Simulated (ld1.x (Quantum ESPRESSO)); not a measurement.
Scattering properties, TM potential for praseodymium

- Element: Pr (Z = 59)
- Generator: ld1.x (Quantum ESPRESSO) 7.5
- Type: norm-conserving Troullier–Martins (Kleinman–Bylander form)
- Functional: LDA (PZ)
- Relativity: scalar-relativistic
- Frozen core: [Xe]
- Valence charge: 5
- Reference configuration: 4f3 5d0 6s1 6p0 (charge +1)
- Partial waves: 6s (bound): rc 2.65 bohr; 6p (bound, empty): rc 4.00 bohr; 4f (bound): rc 1.55 bohr; 5d (bound, empty): rc 0.80 bohr
- Local potential: the d channel
- Core correction: none

The phase is arctan(r·u′/u) with u = r·R(r), unwrapped; energies in Ry, scanned from -3 to 5 Ry. A pole is an energy at which the radial function vanishes at the test radius. The pseudo phase is shifted by a multiple of π to meet the all-electron one at the reference energy, and phase errors are pseudo minus all-electron; the curves can meet again beyond the range given. Levels narrower than the energy grid can be missing from the lists of poles.

```json
{"channel": "s", "radius (bohr)": "4.33", "reference energy (Ry)": "-0.61", "poles, all-electron": "0.01, 3.30", "poles, pseudo": "-0.34, 0.16, 3.89", "unbroken range about the reference energy with phases within 0.05 rad": "below -0.4", "phase error 1 Ry above the reference energy (rad)": "-3.093"}
{"channel": "p", "radius (bohr)": "4.33", "reference energy (Ry)": "-0.39", "poles, all-electron": "-2.00, 0.64, 4.12", "poles, pseudo": "0.25, 1.42", "unbroken range about the reference energy with phases within 0.05 rad": "-1.9 to -0.1", "phase error 1 Ry above the reference energy (rad)": "-2.458"}
{"channel": "d", "radius (bohr)": "4.33", "reference energy (Ry)": "-0.56", "poles, all-electron": "-0.39, 1.87", "poles, pseudo": "-0.38, 1.86", "unbroken range about the reference energy with phases within 0.05 rad": "below 3.4", "phase error 1 Ry above the reference energy (rad)": "-0.002"}
{"channel": "f", "radius (bohr)": "4.33", "reference energy (Ry)": "-0.54", "poles, all-electron": "-0.52, 1.16, 3.79", "poles, pseudo": "-0.52, 1.17, 3.87", "unbroken range about the reference energy with phases within 0.05 rad": "below 2.1", "phase error 1 Ry above the reference energy (rad)": "+0.007"}
```

Note: ghost states, extra bound levels that the all-electron valence spectrum of the same l lacks: s at -881.4 eV, p at -533.6 eV, d at -122.4 eV, p at -120.4 eV, s at -103.5 eV and 1 more. A true bound ghost makes a file unfit for plane-wave use. The 5d radius (0.80 bohr) lies inside the outermost node of the all-electron wave (0.91 bohr), which a nodeless pseudo-wave cannot match soundly.

Phases in the f channel:

```json
{"E (Ry)": "-3.00", "all-electron": "1.436", "pseudo": "1.436"}
{"E (Ry)": "-2.52", "all-electron": "1.423", "pseudo": "1.423"}
{"E (Ry)": "-2.04", "all-electron": "1.406", "pseudo": "1.406"}
{"E (Ry)": "-1.56", "all-electron": "1.382", "pseudo": "1.382"}
{"E (Ry)": "-1.08", "all-electron": "1.341", "pseudo": "1.341"}
{"E (Ry)": "-0.60", "all-electron": "1.191", "pseudo": "1.192"}
{"E (Ry)": "-0.12", "all-electron": "-2.042", "pseudo": "-2.042"}
{"E (Ry)": "0.36", "all-electron": "-3.588", "pseudo": "-3.579"}
{"E (Ry)": "0.84", "all-electron": "-4.578", "pseudo": "-4.576"}
{"E (Ry)": "1.32", "all-electron": "-4.759", "pseudo": "-4.756"}
{"E (Ry)": "1.80", "all-electron": "-4.926", "pseudo": "-4.915"}
{"E (Ry)": "2.28", "all-electron": "-5.984", "pseudo": "-5.776"}
{"E (Ry)": "2.76", "all-electron": "-7.616", "pseudo": "-7.588"}
{"E (Ry)": "3.24", "all-electron": "-7.778", "pseudo": "-7.767"}
{"E (Ry)": "3.72", "all-electron": "-7.846", "pseudo": "-7.838"}
{"E (Ry)": "4.20", "all-electron": "-7.900", "pseudo": "-7.889"}
{"E (Ry)": "4.68", "all-electron": "-7.968", "pseudo": "-7.947"}
```

Run time: the calculation behind this needed 2.7 s on one thread (processor not recorded).
